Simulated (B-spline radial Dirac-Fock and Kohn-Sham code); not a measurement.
Elastic scattering of 1.42 keV electrons by neutral americium

Method: relativistic (Dirac) partial waves in the static field of the Dirac-Fock atom with Furness-McCarthy exchange, without polarisation or absorption potentials. Computed with a radial finite-basis atomic code.

Input file task.json (cfg lists n, l and occupation; rrms is the nuclear radius in fm):

```json
{"items": [{
  "Z": 95,
  "q": 0,
  "cfg": [[1, 0, 2], [2, 0, 2], [2, 1, 6], [3, 0, 2], [3, 1, 6], [3, 2, 10], [4, 0, 2], [4, 1, 6], [4, 2, 10], [4, 3, 14], [5, 0, 2], [5, 1, 6], [5, 2, 10], [5, 3, 7], [6, 0, 2], [6, 1, 6], [7, 0, 2]],
  "A": 243,
  "rrms": 5.9048,
  "do": "elastic",
  "energies": [[1420.0, 0]],
  "theta": [0, 10, 20, 30, 40, 50, 60, 70, 80, 90, 100, 110, 120, 130, 140, 150, 160, 170, 180]
}]}
```

Launch: `python xray2_run.py task.json out`

```
θ (°)  dσ/dΩ (a₀²/sr)  Sherman function
    0             389             0.000
   10            17.7            -0.003
   20            2.38            -0.003
   30           0.872             0.037
   40           0.433             0.033
   50           0.208            -0.089
   60           0.123            -0.164
   70           0.144             0.049
   80           0.144             0.204
   90          0.0615             0.370
  100         0.00706            -0.562
  110          0.0882            -0.273
  120           0.213            -0.105
  130           0.197            -0.043
  140          0.0513            -0.036
  150          0.0398            -0.250
  160           0.363            -0.057
  170           0.851            -0.021
  180            1.09             0.000
```

The total elastic cross section is 11.6 a₀², the first transport cross section 2.09 a₀² and the second, weighted with (3/2) sin²θ, 2.06 a₀². The mean deflection is ⟨1 − cos θ⟩ = 0.180, and 7.4 % of the collisions scatter beyond 90°.

On this grid of angles the cross section has minima near 60°, 100°, 150°, from interference among the few low partial waves with large phase shifts.

Phase shifts modulo π (rad) for κ = −1 to −5: -1.149, -0.256, 0.844, -1.154, 0.273.
